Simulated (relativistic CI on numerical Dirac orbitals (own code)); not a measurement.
# Electric-dipole transitions in Fm⁴⁸⁺

These numbers are calculated, not measured: Dirac-Coulomb-Breit CI, KLI orbitals optimised for each configuration, QED by a radiative potential, unscaled Slater integrals (own radial code, finite nucleus).

Configuration list (outside the closed core [Ar] 3d10): 4s²4p⁶4d¹⁰4f⁶, 4s²4p⁶4d⁹4f⁷, 4s²4p⁶4d¹⁰4f⁵5s, 4s²4p⁵4d¹⁰4f⁷, 4s²4p⁶4d¹⁰4f⁵5p, 4s²4p⁶4d¹⁰4f⁴5s², 4s4p⁶4d¹⁰4f⁷, 4p⁶4d¹⁰4f⁸, 4s²4p⁶4d¹⁰4f⁵6s, 4s²4p⁵4d¹⁰4f⁵5s², 4s²4p⁶4d¹⁰4f⁵7s. Levels of other configurations are missing.

```tsv
λ vac (Å)	Lower	Upper	A (s⁻¹)	E lower (eV)	E upper (eV)
29.436	4s²4p⁶4d¹⁰4f⁶ ³P0 [1]	4s²4p⁶4d⁹4f⁷ ³D°1 [384]	2.26e+12	0.000	421.197
29.451	4s²4p⁶4d¹⁰4f⁶ ³P0 [1]	4s²4p⁶4d⁹4f⁷ ⁷D°1 [382]	6.45e+11	0.000	420.982
29.606	4s²4p⁶4d¹⁰4f⁶ ³P0 [1]	4s²4p⁶4d⁹4f⁷ ⁵P°1 [368]	2.27e+12	0.000	418.779
29.919	4s²4p⁶4d¹⁰4f⁶ ³P0 [1]	4s²4p⁶4d⁹4f⁷ ³D°1 [352]	2.77e+11	0.000	414.398
30.615	4s²4p⁶4d¹⁰4f⁶ ⁵D1 [2]	4s²4p⁶4d⁹4f⁷ ⁵D°2 [392]	1.58e+11	17.401	422.378
30.705	4s²4p⁶4d¹⁰4f⁶ ⁵D1 [2]	4s²4p⁶4d⁹4f⁷ ³D°1 [384]	1.12e+11	17.401	421.197
30.765	4s²4p⁶4d¹⁰4f⁶ ⁵D1 [2]	4s²4p⁶4d⁹4f⁷ ³F°2 [377]	8.46e+10	17.401	420.401
30.832	4s²4p⁶4d¹⁰4f⁶ ⁵D1 [2]	4s²4p⁶4d⁹4f⁷ ³P°2 [370]	5.99e+11	17.401	419.524
30.974	4s²4p⁶4d¹⁰4f⁶ ⁵D1 [2]	4s²4p⁶4d⁹4f⁷ ⁷D°2 [366]	9.53e+10	17.401	417.691
31.234	4s²4p⁶4d¹⁰4f⁶ ⁷F2 [3]	4s²4p⁶4d⁹4f⁷ ⁵D°2 [392]	2.18e+10	25.420	422.378
31.287	4s²4p⁶4d¹⁰4f⁶ ³H6 [4]	4s²4p⁶4d⁹4f⁷ ³I°7 [393]	4.47e+10	26.129	422.412
31.390	4s²4p⁶4d¹⁰4f⁶ ³H6 [4]	4s²4p⁶4d⁹4f⁷ ³I°7 [383]	2.27e+11	26.129	421.105
31.420	4s²4p⁶4d¹⁰4f⁶ ⁵D1 [2]	4s²4p⁶4d⁹4f⁷ ³F°2 [346]	1.10e+11	17.401	412.007
31.454	4s²4p⁶4d¹⁰4f⁶ ⁷F2 [3]	4s²4p⁶4d⁹4f⁷ ³F°3 [372]	1.72e+10	25.420	419.596
31.460	4s²4p⁶4d¹⁰4f⁶ ⁷F2 [3]	4s²4p⁶4d⁹4f⁷ ³P°2 [370]	4.62e+10	25.420	419.524
31.521	4s²4p⁶4d¹⁰4f⁶ ⁷F2 [3]	4s²4p⁶4d⁹4f⁷ ³D°3 [367]	2.19e+10	25.420	418.753
31.607	4s²4p⁶4d¹⁰4f⁶ ⁷F2 [3]	4s²4p⁶4d⁹4f⁷ ⁷D°2 [366]	2.20e+10	25.420	417.691
31.631	4s²4p⁶4d¹⁰4f⁶ ⁷F3 [5]	4s²4p⁶4d⁹4f⁷ ³G°4 [380]	3.61e+10	28.878	420.849
31.694	4s²4p⁶4d¹⁰4f⁶ ⁵G4 [6]	4s²4p⁶4d⁹4f⁷ ⁵G°5 [395]	2.38e+10	31.290	422.481
31.712	4s²4p⁶4d¹⁰4f⁶ ⁷F2 [3]	4s²4p⁶4d⁹4f⁷ ⁵F°3 [360]	5.90e+10	25.420	416.391
31.738	4s²4p⁶4d¹⁰4f⁶ ⁷F3 [5]	4s²4p⁶4d⁹4f⁷ ³P°2 [370]	1.94e+10	28.878	419.524
31.821	4s²4p⁶4d¹⁰4f⁶ ³H6 [4]	4s²4p⁶4d⁹4f⁷ ⁷G°7 [357]	2.10e+10	26.129	415.762
31.823	4s²4p⁶4d¹⁰4f⁶ ⁵G5 [7]	4s²4p⁶4d⁹4f⁷ ⁷F°6 [386]	1.21e+10	31.842	421.448
31.827	4s²4p⁶4d¹⁰4f⁶ ⁵G4 [6]	4s²4p⁶4d⁹4f⁷ ³G°4 [380]	1.50e+10	31.290	420.849
31.873	4s²4p⁶4d¹⁰4f⁶ ³H6 [4]	4s²4p⁶4d⁹4f⁷ ⁷G°7 [354]	5.82e+09	26.129	415.129
31.894	4s²4p⁶4d¹⁰4f⁶ ⁵G4 [6]	4s²4p⁶4d⁹4f⁷ ⁵G°5 [375]	3.78e+10	31.290	420.023
31.970	4s²4p⁶4d¹⁰4f⁶ ⁵G4 [6]	4s²4p⁶4d⁹4f⁷ ⁷F°5 [369]	1.65e+10	31.290	419.100
31.975	4s²4p⁶4d¹⁰4f⁶ ⁷F2 [3]	4s²4p⁶4d⁹4f⁷ ³G°3 [350]	1.94e+10	25.420	413.169
32.001	4s²4p⁶4d¹⁰4f⁶ ⁷F3 [5]	4s²4p⁶4d⁹4f⁷ ³H°4 [359]	2.37e+10	28.878	416.314
32.072	4s²4p⁶4d¹⁰4f⁶ ⁷F2 [3]	4s²4p⁶4d⁹4f⁷ ³F°2 [346]	2.60e+10	25.420	412.007
32.201	4s²4p⁶4d¹⁰4f⁶ ³H6 [4]	4s²4p⁶4d⁹4f⁷ ³I°7 [342]	1.36e+10	26.129	411.162
32.263	4s²4p⁶4d¹⁰4f⁶ ⁷F3 [5]	4s²4p⁶4d⁹4f⁷ ³G°3 [350]	1.34e+10	28.878	413.169
32.269	4s²4p⁶4d¹⁰4f⁶ ⁷F2 [3]	4s²4p⁶4d⁹4f⁷ ³G°3 [337]	2.72e+10	25.420	409.638
32.314	4s²4p⁶4d¹⁰4f⁶ ³H6 [4]	4s²4p⁶4d⁹4f⁷ ³I°7 [338]	1.59e+10	26.129	409.810
32.342	4s²4p⁶4d¹⁰4f⁶ ⁵G5 [7]	4s²4p⁶4d⁹4f⁷ ³H°6 [355]	3.28e+10	31.842	415.191
32.397	4s²4p⁶4d¹⁰4f⁶ ⁷F3 [5]	4s²4p⁶4d⁹4f⁷ ⁵F°4 [344]	6.48e+10	28.878	411.586
32.486	4s²4p⁶4d¹⁰4f⁶ ⁷F2 [3]	4s²4p⁶4d⁹4f⁷ ⁵D°3 [331]	1.66e+10	25.420	407.079
32.514	4s²4p⁶4d¹⁰4f⁶ ⁵G4 [6]	4s²4p⁶4d⁹4f⁷ ⁵G°5 [349]	1.99e+10	31.290	412.618
32.576	4s²4p⁶4d¹⁰4f⁶ ⁵D1 [2]	4s²4p⁶4d⁹4f⁷ ⁵G°2 [305]	1.83e+10	17.401	397.997
32.602	4s²4p⁶4d¹⁰4f⁶ ⁵G4 [6]	4s²4p⁶4d⁹4f⁷ ⁵F°4 [344]	1.97e+10	31.290	411.586
32.635	4s²4p⁶4d¹⁰4f⁶ ³H6 [4]	4s²4p⁶4d⁹4f⁷ ³I°7 [328]	9.84e+09	26.129	406.038
32.647	4s²4p⁶4d¹⁰4f⁶ ⁵G5 [7]	4s²4p⁶4d⁹4f⁷ ³H°6 [345]	3.11e+10	31.842	411.614
32.676	4s²4p⁶4d¹⁰4f⁶ ⁵G5 [7]	4s²4p⁶4d⁹4f⁷ ⁵G°6 [343]	3.35e+10	31.842	411.276
32.771	4s²4p⁶4d¹⁰4f⁶ ⁵G4 [6]	4s²4p⁶4d⁹4f⁷ ⁵G°5 [336]	1.53e+10	31.290	409.623
32.880	4s²4p⁶4d¹⁰4f⁶ ⁵G4 [6]	4s²4p⁶4d⁹4f⁷ ³H°5 [333]	2.49e+10	31.290	408.367
```

Terms are leading LS components. Brackets give the number of a level in order of energy, since labels repeat. The list gives strong lines, with weight on those to low levels, without lines whose two gauges differ by over a factor of 2.5, among the lowest 400 of 9909 levels, so that lines to higher ones, which can be the strongest, are missing. Levels whose partners in the same complex of configurations lie outside the list can be far off, and so can their lines. Rates are taken at the computed energies, electric ones in the length gauge.

At this charge energies of transitions that change n are usually good to better than 1 %, and those within a shell (Δn = 0) to a few per cent.

(1) From the table, what is the radiative lifetime of 4s²4p⁶4d⁹4f⁷ ³P°2?

Answers

(1) The listed rates from this level add up to about 6.64e+11 s⁻¹, 97 % of its decay; with all channels τ = 1.46e-12 s.

LS names give the leading component of a level, which can be under half, so a name can repeat, a term be missing and a line seem to break the LS rules.

The run behind this took 15 s on one thread (processor not recorded).
